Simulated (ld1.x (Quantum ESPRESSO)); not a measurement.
# LDA (PZ) ultrasoft dataset for bismuth, scalar-relativistic all-electron reference.

ld1.x (Quantum ESPRESSO) 7.5 was run on this input:

```
&input
   title='Bi', zed=83., rel=1, dft='PZ', iswitch=3,
   config='[Xe] 4f14 5d10 6s2 6p3',
   nld=3, rlderiv=2.00, eminld=-9.0, emaxld=5.0, deld=0.04
 /
 &inputp
   pseudotype=3, tm=.true., lloc=-2, rcloc=0.85,
   nlcc=.false.,
   which_augfun='PSQ', rmatch_augfun_nc=.true.,
   file_pseudopw='Bi.UPF', file_wfcaegen='ae.wfc', file_wfcncgen='nc.wfc', file_beta='beta', file_chi='chi', file_wfcusgen='us.wfc'
 /
6
6S  1  0   2.00   0.00  1.60  1.85  0.0
6S  1  0   0.00   2.45  1.60  1.85  0.0
5P  2  1   6.00   0.00  1.25  1.55  0.0
6P  3  1   3.00   0.00  1.25  1.55  0.0
5D  3  2  10.00   0.00  0.40  0.45  0.0
5D  3  2   0.00  -1.30  0.40  0.45  0.0
 &test
   configts(1)='5p6 5d10 6s2 6p3'
 /
```

Command:

```bash
ld1.x < Bi.in > Bi.out
```

Output (shortened: banner, matrices, multipoles, cross overlaps and the repeated all-electron block are left out):

```
[... start of the log left out ...]
     s(3S/3S) =  1.000000  <r> =   0.1717  <r2> =    0.0337  r(max) =   0.1582
     s(3P/3P) =  1.000000  <r> =   0.1738  <r2> =    0.0350  r(max) =   0.1582
     s(4S/4S) =  1.000000  <r> =   0.3773  <r2> =    0.1606  r(max) =   0.3565
     s(4P/4P) =  1.000000  <r> =   0.4029  <r2> =    0.1844  r(max) =   0.3748
     s(3D/3D) =  1.000000  <r> =   0.1575  <r2> =    0.0290  r(max) =   0.1295
     s(5S/5S) =  1.000000  <r> =   0.8299  <r2> =    0.7716  r(max) =   0.7739
     s(5P/5P) =  1.000000  <r> =   0.9475  <r2> =    1.0123  r(max) =   0.8553
     s(4D/4D) =  1.000000  <r> =   0.4227  <r2> =    0.2062  r(max) =   0.3795
     s(4F/4F) =  1.000000  <r> =   0.4411  <r2> =    0.2322  r(max) =   0.3434
     s(5D/5D) =  1.000000  <r> =   1.2360  <r2> =    1.7707  r(max) =   1.0316
     s(6S/6S) =  1.000000  <r> =   2.1663  <r2> =    5.3160  r(max) =   1.8564
     s(6P/6P) =  1.000000  <r> =   3.0419  <r2> =   10.7260  r(max) =   2.4441

     ------------------------ End of All-electron run ------------------------

     --------------------- Generating US pseudopotential ---------------------

      Generating local potential from pseudized AE potential:
      Matching radius rcloc =   0.8500
      Enforcing V''(0)=0 (lloc=-2)

      Local pseudo, rcloc= 0.845 Estimated cut-off energy=    43.61 Ry
      Wfc-us  6S rcutus= 1.833  Estimated cut-off energy=    13.10 Ry
      Wfc-us  6S rcutus= 1.833  Estimated cut-off energy=    18.77 Ry
      Wfc-us  5P rcutus= 1.539  Estimated cut-off energy=    36.76 Ry
      Wfc-us  6P rcutus= 1.539  Estimated cut-off energy=    68.11 Ry
      Wfc-us  5D rcutus= 0.452  Estimated cut-off energy=   662.89 Ry
      Wfc-us  5D rcutus= 0.452  Estimated cut-off energy=   666.47 Ry
      l=   2 integral=    0.000002197 r(ikk)     0.899118349

 %%%%%%%%%%%%%%%%%%%%%%%%%%%%%%%%%%%%%%%%%%%%%%%%%%%%%%%%%%%%%%%%%%%%%%%%%%%%%%
     Error in routine compute_chi (1):
     chi too large beyond r_c
 %%%%%%%%%%%%%%%%%%%%%%%%%%%%%%%%%%%%%%%%%%%%%%%%%%%%%%%%%%%%%%%%%%%%%%%%%%%%%%

     stopping ...
```

The run stopped because the function χ = (ε − T − V_loc)φ does not vanish beyond the cutoff radius.

The run took about 0.14 s on one core of a shared server CPU.
